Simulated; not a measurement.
Values are calculated unless marked as measured or tabulated.
Ar+, configuration [Ne] 3s2 3p4.5 3d0.5 (fractional occupations, a model configuration). Level of theory: scalar-relativistic Kohn-Sham, LDA (Slater exchange, VWN5 correlation), spin-polarised, spherical densities, point nucleus; open shells are filled with parallel spins first (a radial shooting solver on a logarithmic mesh with Libxc functionals).

Normalised radial functions P(r) = r R(r), r in bohr:

```
   r/bohr * 3d up (the largest magnitude, 0.575, reaches the edge; | marks zero)
 0.004817 *
 0.006273 *
 0.008234 *
  0.01081 *
  0.01419 *
  0.01862 *
  0.02425 *
  0.03182 *
  0.04177 *
  0.05483 *
  0.07197 *
  0.09447 |*
    0.123 |*
   0.1615 |  *
   0.2119 |    *
   0.2782 |       *
   0.3651 |            *
   0.4754 |                   *
   0.6241 |                            *
   0.8191 |                                      *
    1.075 |                                               *
    1.411 |                                                    *
    1.838 |                                                      *
    2.412 |                                                   *
    3.166 |                                           *
    4.156 |                               *
    5.455 |                   *
    7.103 |         *
    9.323 |  *
    12.24 |*
```

3d up: eigenvalue -5.484 eV, 0 radial nodes, <r> = 2.67 bohr, 90 % of the charge inside 4.63 bohr.

Cost: the run behind this took 0.2 s of wall time on one thread (processor not recorded).
